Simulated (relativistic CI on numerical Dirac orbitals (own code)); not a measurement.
## Level scheme of Bk57+

Computed by Dirac-Coulomb-Breit CI, separate exchange-only KLI orbitals for each configuration, QED by a radiative potential, unscaled Slater integrals (own radial code, finite nucleus).

Configuration list (outside the closed core [Ar] 3d10): 4s²4p⁶4d⁴, 4s²4p⁶4d³4f, 4s²4p⁵4d⁵, 4s4p⁶4d⁵, 4s4p⁶4d⁴4f, 4s²4p⁶4d³5s, 4s²4p⁶4d³5d, 4s²4p⁶4d³5g, 4p⁶4d⁶, 4p⁵4d⁷, 4s²4p⁶4d²5s², 4s²4p⁶4d4f5s², 4s4p⁶4d²4f5s², 4s²4p⁶4d5s²5d. Double excitations out of closed p, d and f shells are left out; levels of such configurations are missing from the list, as are those of other unlisted configurations, and high levels can miss mixing partners.

The lowest level is 4s²4p⁶4d⁴ ³P0, with 61 % of that term; Hund's rules for 4s²4p⁶4d⁴ give ⁵D with J = 0, of which the calculation keeps J, while another term leads.

| No. | Configuration | Term | J | E (10³ cm⁻¹) | % | Next component (%) |
| --- | --- | --- | --- | --- | --- | --- |
| 1 | 4s²4p⁶4d⁴ | ³P | 0 | 0.0 | 61 | 23 ⁵D |
| 2 | 4s²4p⁶4d⁴ | ⁵D | 1 | 570.4 | 53 | 47 ³P |
| 3 | 4s²4p⁶4d⁴ | ³F | 4 | 632.2 | 27 | 26 ¹G |
| 4 | 4s²4p⁶4d⁴ | ⁵D | 2 | 649.5 | 24 | 21 ¹D |
| 5 | 4s²4p⁶4d⁴ | ³F | 3 | 663.5 | 32 | 20 ³G |
| 6 | 4s²4p⁶4d⁴ | ⁵D | 2 | 1181.5 | 60 | 14 ³P |
| 7 | 4s²4p⁶4d⁴ | ⁵D | 0 | 1183.3 | 68 | 24 ¹S |
| 8 | 4s²4p⁶4d⁴ | ³H | 4 | 1201.4 | 41 | 32 ⁵D |
| 9 | 4s²4p⁶4d⁴ | ⁵D | 3 | 1208.4 | 48 | 27 ³G |
| 10 | 4s²4p⁶4d⁴ | ³H | 5 | 1228.7 | 65 | 35 ³G |
| 11 | 4s²4p⁶4d⁴ | ¹I | 6 | 1246.0 | 56 | 44 ³H |
| 12 | 4s²4p⁶4d⁴ | ³D | 1 | 1252.8 | 46 | 37 ³P |
| 13 | 4s²4p⁶4d⁴ | ³F | 3 | 1264.3 | 45 | 23 ³G |
| 14 | 4s²4p⁶4d⁴ | ³G | 4 | 1272.6 | 51 | 41 ¹G |
| 15 | 4s²4p⁶4d⁴ | ³F | 2 | 1279.6 | 34 | 29 ³P |
| 16 | 4s²4p⁶4d⁴ | ³F | 2 | 1340.8 | 55 | 28 ³P |
| 17 | 4s²4p⁶4d⁴ | ³F | 4 | 1365.5 | 64 | 31 ¹G |
| 18 | 4s²4p⁶4d⁴ | ¹D | 2 | 1429.7 | 52 | 23 ³P |
| 19 | 4s²4p⁶4d⁴ | ¹S | 0 | 1515.5 | 58 | 42 ³P |
| 20 | 4s²4p⁶4d⁴ | ⁵D | 4 | 1814.5 | 43 | 24 ³H |
| 21 | 4s²4p⁶4d⁴ | ³F | 3 | 1818.9 | 39 | 37 ⁵D |
| 22 | 4s²4p⁶4d⁴ | ³D | 1 | 1843.1 | 42 | 30 ³P |
| 23 | 4s²4p⁶4d⁴ | ³G | 5 | 1854.4 | 65 | 35 ³H |
| 24 | 4s²4p⁶4d⁴ | ³H | 6 | 1858.8 | 56 | 44 ¹I |
| 25 | 4s²4p⁶4d⁴ | ³F | 2 | 1891.1 | 45 | 36 ³P |
| 26 | 4s²4p⁶4d⁴ | ³D | 3 | 1900.9 | 37 | 28 ¹F |
| 27 | 4s²4p⁶4d⁴ | ¹S | 0 | 1933.1 | 65 | 30 ³P |
| 28 | 4s²4p⁶4d⁴ | ³P | 1 | 1971.1 | 86 | 11 ³D |
| 29 | 4s²4p⁶4d⁴ | ³F | 3 | 1973.3 | 62 | 34 ¹F |
| 30 | 4s²4p⁶4d⁴ | ¹G | 4 | 1976.7 | 60 | 25 ³F |
| 31 | 4s²4p⁶4d⁴ | ¹D | 2 | 1990.5 | 52 | 27 ³P |
| 32 | 4s²4p⁶4d⁴ | ³F | 4 | 2478.5 | 45 | 20 ¹G |
| 33 | 4s²4p⁶4d⁴ | ¹D | 2 | 2522.5 | 28 | 27 ³P |
| 34 | 4p⁵4d⁵(2D) | ³F° | 4 | 2614.9 | 29 | 27 ⁵D° |
| 35 | 4s²4p⁶4d⁴ | ³P | 0 | 2637.9 | 59 | 37 ¹S |
| 36 | 4p⁵4d⁵(2D) | ³P° | 2 | 2646.6 | 23 | 18 ³D° |
| 37 | 4p⁵4d⁵(2D) | ³D° | 3 | 2706.6 | 29 | 18 ⁵P° |
| 38 | 4p⁵4d⁵(2F) | ³D° | 1 | 2755.0 | 26 | 14 ³P° |
| 39 | 4d³(2D)4f | ³H° | 4 | 2942.0 | 40 | 29 ⁵I° |
| 40 | 4d³(2D)4f | ³F° | 2 | 2969.9 | 37 | 17 ³D° |
| 41 | 4d³(2D)4f | ³G° | 3 | 3026.0 | 38 | 23 ⁵H° |
| 42 | 4d³(2D)4f | ³D° | 2 | 3139.7 | 13 | 13 ³P° |
| 43 | 4p⁵4d⁵(6S) | ⁷P° | 4 | 3154.1 | 31 | 20 ⁵D° |
| 44 | 4d³(2D)4f | ³H° | 5 | 3177.4 | 19 | 15 ³G° |
| 45 | 4s²4p⁵4d⁵ | ⁵D° | 3 | 3184.4 | 12 | 11 ⁵F° |
| 46 | 4p⁵4d⁵(2F) | ³F° | 3 | 3201.2 | 19 | 17 ⁵P° |
| 47 | 4p⁵4d⁵(2D) | ³F° | 4 | 3205.0 | 23 | 10 4s²4p⁶4d³4f ³F° |
| 48 | 4p⁵4d⁵(4D) | ⁵F° | 5 | 3206.0 | 32 | 27 ⁵G° |
| 49 | 4p⁵4d⁵(2G) | ³H° | 6 | 3214.7 | 39 | 30 ⁵G° |
| 50 | 4p⁵4d⁵(2F) | ³F° | 2 | 3223.7 | 21 | 18 ³P° |
| 51 | 4p⁵4d⁵(4D) | ⁵P° | 1 | 3225.2 | 30 | 29 ³P° |
| 52 | 4p⁵4d⁵(2F) | ³F° | 4 | 3246.4 | 27 | 19 ¹G° |
| 53 | 4p⁵4d⁵(2H) | ³I° | 7 | 3246.5 | 47 | 31 ⁵H° |
| 54 | 4p⁵4d⁵(4D) | ³F° | 3 | 3269.0 | 22 | 13 ³G° |
| 55 | 4p⁵4d⁵(2G) | ³H° | 6 | 3303.8 | 44 | 21 ¹I° |
| 56 | 4p⁵4d⁵(2G) | ³G° | 4 | 3304.4 | 25 | 22 ³F° |
| 57 | 4p⁵4d⁵(2G) | ³G° | 5 | 3306.6 | 30 | 26 ³H° |
| 58 | 4s²4p⁵4d⁵ | ³F° | 2 | 3309.9 | 13 | 13 ⁵P° |
| 59 | 4p⁵4d⁵(2D) | ³D° | 3 | 3314.6 | 19 | 18 ⁵D° |
| 60 | 4p⁵4d⁵(4F) | ⁵D° | 0 | 3319.8 | 36 | 36 ³P° |
| 61 | 4p⁵4d⁵(2D) | ³F° | 4 | 3321.7 | 27 | 11 ³G° |
| 62 | 4p⁵4d⁵(2F) | ³D° | 1 | 3330.9 | 33 | 17 ³P° |
| 63 | 4p⁵4d⁵(2F) | ³D° | 2 | 3332.9 | 24 | 12 ³F° |
| 64 | 4p⁵4d⁵(2F) | ³G° | 5 | 3334.0 | 30 | 17 ³H° |
| 65 | 4d³(2D)4f | ³D° | 1 | 3346.2 | 24 | 17 4s²4p⁵4d⁵ ³P° |
| 66 | 4p⁵4d⁵(2G) | ³F° | 2 | 3352.2 | 25 | 16 ¹D° |
| 67 | 4p⁵4d⁵(2F) | ³D° | 1 | 3375.8 | 24 | 16 4s²4p⁶4d³4f ³P° |
| 68 | 4p⁵4d⁵(2H) | ³G° | 3 | 3383.6 | 16 | 14 ⁵F° |
| 69 | 4p⁵4d⁵(2D) | ³D° | 2 | 3393.5 | 31 | 14 ¹D° |
| 70 | 4p⁵4d⁵(2D) | ³F° | 4 | 3400.7 | 16 | 16 ³G° |

Energies count from the lowest computed level; ° marks odd parity. Percentages are summed over parent terms; the parents shown are those of the largest component, closed shells are left out there.

The mean weight of the leading LS term, summed over parents, in these 70 levels is 39 %, and that of the leading jj configuration (from the same eigenvectors) 90 %, so jj coupling describes them better and the LS labels are nominal.

At this charge energies of transitions that change n are usually good to better than 1 %, and those within a shell (Δn = 0) to a few per cent.

LS names give the leading component of a level, which can be under half, so a name can repeat, a term be missing and a line seem to break the LS rules.

Timing: the calculation behind this needed 1.6 s of wall time on one thread of Arm Neoverse V1. The host was shared with other jobs.
